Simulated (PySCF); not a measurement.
Several orderings of computed values.

Each SMILES stands for a single optimised conformer of the isolated species, non-relativistic unless stated; the electronic structure was computed with PySCF and density fitting.

Dipoles, sizes and rotational constants follow the conformer. The torsions of the flexible species, by atom-mapped SMILES:
- `[CH3:1][C:2]([CH3:3])([CH2:4][CH2:5][F:6])[N:7]1[CH2:8][CH2:9][CH2:10]1`: C1–C2–C4–C5 179°, C2–C4–C5–F6 167°, C1–C2–N7–C8 55°
- `[CH3:1][C@H:2]([SiH3:3])[CH2:4][C:5]([F:6])([F:7])[F:8]`: C1–C2–C4–C5 -177°, C2–C4–C5–F6 -74°
- `[CH3:1][N:2]([CH3:3])[c:4]1[cH:5][cH:6][p:7][c:8]([Cl:9])[p:10]1`: C1–N2–C4–C5 179°
- `[CH2:1]=[C:2]([CH3:3])[Si@@H:4]1[CH2:5][C@@H:6]1[O:7][CH3:8]`: C1–C2–Si4–C5 -165°, C5–C6–O7–C8 -161°
- `[CH2:1]=[CH:2][C@@:3]1([CH2:4][OH:5])[SiH2:6][C@H:7]1[CH3:8]`: C1–C2–C3–C4 -8°, C2–C3–C4–O5 80°, H–O5–C4–C3 -57°
- `[CH3:1][CH2:2]/[CH:3]=[C:4](/[CH3:5])[O:6][SiH2:7][CH2:8][F:9]`: C1–C2–C3–C4 -108°, C3–C4–O6–Si7 -178°, C4–O6–Si7–C8 -176°, O6–Si7–C8–F9 91°
- `[CH3:1][C:2](=[O:3])[C@@H:4]1[CH2:5][C@:6]1([CH3:7])[SiH3:8]`: C1–C2–C4–C5 -130°
- `[H]/[N:5]=[CH:4]\[CH2:3][C@@H:2]([CH3:1])[CH2:6][C:7]([CH3:8])([CH3:9])[F:10]`: C1–C2–C3–C4 61°, C2–C3–C4–N5 -127°, C1–C2–C6–C7 -103°, C2–C6–C7–C8 60°
- `[CH3:1][O:2][C@@H:3]([CH3:4])[CH2:5][O:6][CH:7]([F:8])[F:9]`: C1–O2–C3–C4 170°, O2–C3–C5–O6 -61°, C3–C5–O6–C7 176°, C5–O6–C7–F8 59°

The conformers of `C=C[C@H](C#N)CN[SiH2]P`, `CC(C)[C@@H]1CCO[Si@@H]1F`, `C#C[C@@H]1C=CSC[C@H]1F`, `[SiH3]C[C@H]1C=COCC1` and `[SiH3]C[C@H]1CC=CCO1` aren't listed.

(1) Rank by smallest rotational constant, highest first (GFN2-xTB).
A. `C#CC1=[C]C=C/C1=C/C` [radical]
B. `CC(C)(CCF)N1CCC1`
C. `C=C(C)[Si@@H]1C[C@@H]1OC`
D. `CC/C=C(/C)O[SiH2]CF`
E. `Clc1pc(N(C)C)ccp1`
F. `C[C@H]([SiH3])CC(F)(F)F`
G. `C=C[C@@]1(CO)[SiH2][C@H]1C`

(2) Rank by HOMO–LUMO gap, lowest first (PBE0/pcSseg-1 at GFN2-xTB geometries).
A. `C#C[C@@H]1C=CSC[C@H]1F`
B. `C=C[C@H](C#N)CN[SiH2]P`
C. `C=C[C@@]1(CO)[SiH2][C@H]1C`
D. `[SiH3]C[C@H]1C=COCC1`
E. `CC(C)[C@@H]1CCO[Si@@H]1F`
F. `C[C@H]([SiH3])CC(F)(F)F`

(3) Give the two extremes of that set in kcal/mol.

(4) Rank by dipole moment, lowest first (PBE0/pcSseg-1 at GFN2-xTB geometries).
A. `C[C@H]([SiH3])CC(F)(F)F`
B. `C(/C[C@H](CC(C)(C)F)C)=N/[H]`
C. `CC(C)(CCF)N1CCC1`
D. `CO[C@@H](C)COC(F)F`
E. `C[C@]1([SiH3])C[C@H]1C(=O)C`
F. `CN(C)c1ccpc(Cl)p1`
G. `CC/C=C(/C)O[SiH2]CF`
H. `C=C[C@@]1(CO)[SiH2][C@H]1C`

(5) By how much do the two ends of that ranking differ?

(6) Rank by HOMO energy, lowest first (PBE0/pcSseg-1 at GFN2-xTB geometries).
A. `O(C[C@H](C)OC)C(F)F`
B. `C=C[C@@]1(CO)[SiH2][C@H]1C`
C. `CN(C)c1ccpc(Cl)p1`
D. `[SiH3]C[C@H]1CC=CCO1`
E. `CC(=O)[C@@H]1C[C@]1(C)[SiH3]`
F. `C#C[C@@H]1C=CSC[C@H]1F`

(7) Give the two extremes of that set in hartree.

Results:

(1) G (1.104 GHz), C (1.046 GHz), A (0.993 GHz), F (0.935 GHz), B (0.747 GHz), D (0.563 GHz), E (0.426 GHz).

(2) C (6.06 eV), A (6.28 eV), B (6.67 eV), D (7.01 eV), E (9.18 eV), F (9.34 eV).

(3) `C=C[C@@]1(CO)[SiH2][C@H]1C`: 140 kcal/mol; `C[C@H]([SiH3])CC(F)(F)F`: 215 kcal/mol.

(4) D (1.42 D), H (1.58 D), G (2.16 D), A (2.39 D), C (2.64 D), B (3.55 D), E (3.76 D), F (6.05 D).

(5) By 4.63 D, between `CN(C)c1ccpc(Cl)p1` and `CO[C@@H](C)COC(F)F`.

(6) A (-7.58 eV), E (-7.48 eV), D (-7.29 eV), F (-6.51 eV), B (-6.29 eV), C (-6.01 eV).

(7) `CO[C@@H](C)COC(F)F`: -0.279 Eh; `CN(C)c1ccpc(Cl)p1`: -0.221 Eh.

Timing: 15 timed runs behind this (inputs of 16 to 26 atoms) took 32 s to 3.3 min of wall time each (median 72 s), on one thread of various Arm Neoverse and Intel Xeon processors (where recorded). Some hosts were shared with other jobs.
